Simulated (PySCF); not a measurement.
C₄H₈Ge, singlet, at a GFN2-xTB geometry; PySCF with HF/6-31G, C-PCM(chloroform).

The PySCF input:
```python
from pyscf import gto, scf, solvent

mol = gto.M(
    atom='''
Ge    0.067143   -0.360082    0.359111
C    -1.658920    0.091715   -0.433443
C    -2.676963    0.602860    0.238635
C     1.497512    0.731104   -0.399179
C     2.524875    0.248503   -1.078106
H    -0.023333   -0.147392    1.846401
H     0.394877   -1.808992    0.117012
H    -1.762770   -0.079496   -1.498406
H    -3.617560    0.854587   -0.229058
H    -2.611091    0.789447    1.299542
H     1.416494    1.802170   -0.255848
H     3.296540    0.878955   -1.495126
H     2.639238   -0.811770   -1.243519
''',
    basis='6-31g',
    charge=0,
    spin=0,
    verbose=4,
)

mf = scf.RHF(mol)
mf = mf.PCM()
mf.with_solvent.method = 'C-PCM'
mf.with_solvent.eps = 4.7113
mf.kernel()
mf.analyze()
```

Write the output that PySCF gives for this input, abridged.


```
PySCF version 2.14.0

[INPUT] verbose = 4
[INPUT] num. atoms = 13
[INPUT] num. electrons = 64
[INPUT] charge = 0
[INPUT] spin (= nelec alpha-beta = 2S) = 0
[INPUT] symmetry False subgroup None
[INPUT] Mole.unit = angstrom
[INPUT] Symbol           X                Y                Z      unit          X                Y                Z       unit  Magmom
[...]
nuclear repulsion = 323.33751541914
number of shells = 47
number of NR pGTOs = 210
number of NR cGTOs = 79
basis = 6-31g
ecp = {}

******** <class 'pyscf.solvent._attach_solvent.PCMRHF'> ********
method = PCMRHF
initial guess = minao
damping factor = 0
level_shift factor = 0
DIIS = <class 'pyscf.scf.diis.CDIIS'>
diis_start_cycle = 1
diis_space = 8
diis_damp = 0
SCF conv_tol = 1e-09
SCF conv_tol_grad = None
SCF max_cycles = 50
direct_scf = True
direct_scf_tol = 1e-13
******** <class 'pyscf.solvent.pcm.PCM'> (In testing) ********

WARN: PCM is an experimental feature. It is still in testing.
Features and APIs may be changed in the future.

lebedev_order = 29 (302 grids per sphere)
eps = 4.7113
frozen = False
Set gradient conv threshold to 3.16228e-05
Initial guess from minao.
PCM E_diel = -0.000463600274559241
Solvent Energy = -0.000463600274559241
init E= -2231.08564047672
[...]
PCM E_diel = -0.00239648004002842
Solvent Energy = -0.00239648004002842
cycle= 1 E= -2230.99741314472  delta_E= 0.0882  |g|= 0.296  |ddm|= 3.14
[...]
PCM E_diel = -0.00268047562873261
Solvent Energy = -0.00268047562873261
cycle= 2 E= -2231.03651376045  delta_E= -0.0391  |g|= 0.0773  |ddm|= 0.542
[...]
PCM E_diel = -0.00276528010600651
Solvent Energy = -0.00276528010600651
cycle= 3 E= -2231.03946219409  delta_E= -0.00295  |g|= 0.0161  |ddm|= 0.188
[...]
PCM E_diel = -0.00284020473337143
Solvent Energy = -0.00284020473337143
cycle= 4 E= -2231.03955301455  delta_E= -9.08e-05  |g|= 0.00377  |ddm|= 0.023
[...]
PCM E_diel = -0.00286626515165434
Solvent Energy = -0.00286626515165434
cycle= 5 E= -2231.03956036076  delta_E= -7.35e-06  |g|= 0.00128  |ddm|= 0.00851
[...]
PCM E_diel = -0.002869744340412
Solvent Energy = -0.002869744340412
cycle= 6 E= -2231.03956084922  delta_E= -4.88e-07  |g|= 0.000314  |ddm|= 0.00155
[...]
PCM E_diel = -0.00287301885999238
Solvent Energy = -0.00287301885999238
cycle= 7 E= -2231.03956093505  delta_E= -8.58e-08  |g|= 8.2e-05  |ddm|= 0.0009
[...]
PCM E_diel = -0.00287349918014695
Solvent Energy = -0.00287349918014695
cycle= 8 E= -2231.0395609413  delta_E= -6.25e-09  |g|= 2.88e-05  |ddm|= 0.000259
[...]
PCM E_diel = -0.00287354871608283
Solvent Energy = -0.00287354871608283
cycle= 9 E= -2231.03956094196  delta_E= -6.63e-10  |g|= 1.59e-05  |ddm|= 7.15e-05
[...]
PCM E_diel = -0.00287354737385787
Solvent Energy = -0.00287354737385787
Extra cycle  E= -2231.03956094208  delta_E= -1.21e-10  |g|= 6.75e-06  |ddm|= 2.58e-05
converged SCF energy = -2231.03956094208
**** SCF Summaries ****
Total Energy =                       -2231.039560942081152
Nuclear Repulsion Energy =             323.337515419140061
One-electron Energy =                -3747.992171496086485
Two-electron Energy =                 1193.617968682239280
Two-electron Coulomb Energy =         1294.668548289912451
DFT Exchange-Correlation Energy =     -101.050579607673171
HOMO-LUMO gap [eV] =                    13.877764143963443
**** MO energy ****
[...]
 ** Mulliken pop on meta-lowdin orthogonal AOs  **
 ** Mulliken pop  **
 ** Mulliken atomic charges  **
charge of    0Ge =      0.62020
charge of    1C =     -0.33351
charge of    2C =     -0.20392
charge of    3C =     -0.33348
charge of    4C =     -0.20402
charge of    5H =     -0.11442
charge of    6H =     -0.11419
charge of    7H =      0.11471
charge of    8H =      0.11643
charge of    9H =      0.11057
charge of   10H =      0.11466
charge of   11H =      0.11642
charge of   12H =      0.11057
Dipole moment(X, Y, Z, Debye): -0.10432,  0.54530, -0.54729
```
